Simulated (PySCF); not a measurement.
C₉H₈FNS, SMILES c1(-c2n(ccc2)C)c(F)ccs1. Heavy atoms are numbered as in [CH3:1][n:2]1[cH:3][cH:4][cH:5][c:6]1-[c:7]1[s:8][cH:9][cH:10][c:11]1[F:12]. Hydrogens are named by the atom that carries them.

The structure is a stationary point at PBE0-D3(BJ)/def2-SVP. The structure was generated by enumeration, and PubChem lists no compound with its InChIKey, so it may never have been made. Other conformers were not sampled.

Computed with PBE/def2-SVP (PySCF).

Atomic charges (e), one atom of each kind:

```
atom        IAO  meta-Löwdin  Löwdin
--------  -----  -----------  ------
C1 (CH3)  -0.31        -0.21    0.01
N2        -0.03        -0.01    0.07
C3 (CH)   -0.11        -0.09   -0.03
C4 (CH)   -0.21        -0.17   -0.08
C5 (CH)   -0.20        -0.16   -0.07
C6         0.02         0.02   -0.05
C7        -0.21        -0.17   -0.23
S8         0.33         0.25    0.44
C9 (CH)   -0.31        -0.24   -0.20
C10 (CH)  -0.21        -0.16   -0.09
C11        0.24         0.23    0.02
F12       -0.23        -0.22   -0.02
H on C1    0.15         0.11    0.03
H on C3    0.14         0.11    0.02
H on C4    0.15         0.11    0.03
H on C5    0.15         0.11    0.03
H on C9    0.17         0.13    0.03
H on C10   0.16         0.13    0.04
```

Computed Mayer and Wiberg (Löwdin basis) orders of the bonds:
```csv
bond,Mayer,Wiberg
C1–N2,1.00,1.06
N2–C3,1.20,1.29
C3–C4,1.43,1.54
C4–C5,1.31,1.38
N2–C6,1.19,1.23
C5–C6,1.45,1.45
C6–C7,1.05,1.15
C7–S8,1.11,1.24
S8–C9,1.16,1.34
C9–C10,1.50,1.62
C7–C11,1.45,1.49
C10–C11,1.25,1.31
C11–F12,1.17,1.31
```
